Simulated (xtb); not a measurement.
Here is a job for xtb.
```
$ xtb mol.xyz --gfn 2 --uhf 1 --opt vtight --json

# file mol.xyz
2

N      0.08949327     0.02028450    -0.58982788
O     -0.06799462     0.04213798     0.56267436
```

Task: Give the dipole moment at the level GFN2-xTB (xtb 6.7.1).

Result: 0.17 D

Task: Estimate the total energy at the end of the optimisation that GFN2-xTB returns for this input.

Result: -6.828341 Ha
